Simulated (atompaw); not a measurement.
## Pseudopotential generation for gold (Au): PAW (atompaw), PBE, scalar-relativistic.

Au, PAW, made with atompaw 4.2.0.5 (PBE, scalar-relativistic). Core [Kr] 4d10 4f14 5s2, reference 5p6 5d10 6s1 6p0. Waves: 6s (bound): rc 2.10 bohr; 6s channel at 0.05 Ry: rc 2.10 bohr; 5p (bound): rc 1.35 bohr; 6p (bound, empty): rc 2.10 bohr; 5d (bound): rc 2.05 bohr; 5d channel at 1.05 Ry: rc 2.10 bohr. Local part: bessel scheme, radius 1.70 bohr. Core correction: smooth core density matched at 1.10 bohr. Augmentation charge: sinc compensation charge, radius 1.90 bohr; PAW radius 2.10 bohr; waves and projectors: custom rrkj vanderbiltortho.

All-electron outer shells of the reference configuration (PBE, scalar-relativistic, ld1.x):

```tsv
shell	level (eV)	outermost node (bohr)	outermost maximum (bohr)
5s	-108.37	0.48	0.84
4f	-81.12	–	0.37
5p	-59.78	0.52	0.96
5d	-6.88	0.56	1.21
6s	-5.76	1.11	2.32
6p	-0.77	1.32	3.64
```

Results:

```json
{
  "Cutoffs needed": "45 Ry and 80 Ry (the cutoffs (Ry, on a coarse ladder) from which the occupation-weighted sum of valence levels, in a spherical-Bessel basis at the reference potential, stays within 10 and 1 mRy of its value at 400 Ry)",
  "Ghost test": "no extra level below or beside the all-electron valence levels (s, p, d, f tested) (spherical-Bessel basis up to 400 Ry, 20 bohr box)",
  "Lowest eigenvalue of the overlap operator": "0.33 (d channel)",
  "Overlap eigenvalues printed by atompaw (projector basis)": "0.0647, 0.415, 0.86, 15.2, 525, 7.25e+03",
  "Share of each valence orbital outside the PAW sphere": "6s 75 %, 5p 1 %, 6p 96 %, 5d 20 %"
}
```

Generation and tests took about 9.7 s on one core of a shared server CPU.
